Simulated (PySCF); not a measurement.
**Spin states and ions at one geometry of Bi(CH3)2F3**

PySCF 2.14.0, RKS r2SCAN, Bi def2-SVP with ECP60, C def2-SVP, H def2-SVP, F def2-SVP; non-relativistic Hamiltonian with scalar-relativistic core potentials where named; density fitting; no spin-orbit coupling; singlets restricted, open shells unrestricted. The geometry is relaxed for charge 0, singlet, vacuum:

```xyz
12

Bi    0.0000    0.0000    0.0000
C     0.0000    0.0000    2.2314
H    -0.7737    0.7276    2.5016
H    -0.2432   -1.0338    2.5016
H     1.0169    0.3063    2.5016
C     0.0000    0.0000   -2.2314
H    -0.7737    0.7276   -2.5016
H     1.0169    0.3063   -2.5016
H    -0.2432   -1.0338   -2.5016
F     1.9882    0.5780    0.0000
F    -1.4946    1.4328    0.0000
F    -0.4936   -2.0108    0.0000
```

Energies count from the relaxed state; an electron taken off or put on is at rest in vacuum. Charges and spins are Mulliken's.

```csv
state,energy (eV),spin squared,charge on Bi1 (e),spin on Bi1 (e),dipole about the centre of mass (D)
"charge 0, singlet, vacuum",0.00,0.00,1.28,0.00,0.00
"charge 0, triplet, vacuum",3.67,2.01,1.17,0.22,0.00
"charge -1, doublet, vacuum",-0.85,0.76,1.14,0.16,0.00
```

Problem. What does the state charge +1, doublet, vacuum give?

Solution. energy (eV) 10.50, spin squared 0.76, charge on Bi1 (e) 1.37, spin on Bi1 (e) 0.00, dipole about the centre of mass (D) 0.00.

With an electron taken off (doublet) the charges change, summed by element, by Bi +0.09 e, C +0.07 e, H +0.33 e, F +0.50 e. The vertical ionisation energy is 10.50 eV, against −ε(HOMO) = 7.66 eV of the relaxed state. The level lies 2.8 eV too high, as is usual for semilocal functionals and global hybrids, which keep a self-interaction error.

With an electron put on (doublet) the charges change, summed by element, by Bi -0.14 e, C -0.13 e, H -0.51 e, F -0.22 e. The vertical electron affinity is 0.85 eV, against −ε(LUMO) = 3.49 eV of the relaxed state. The basis has no diffuse functions, which an added electron needs. The added electron's level lies above zero.

Open shells may have lower solutions than those found.

No frequency check is given that shows the relaxed geometry to be a minimum.

Time and hardware: 5 timed runs behind this (inputs of 12 atoms) needed 11 s to 2.1 min of wall time each (median 13 s), on 2 threads of Arm Neoverse V2. The hosts were shared with other jobs.
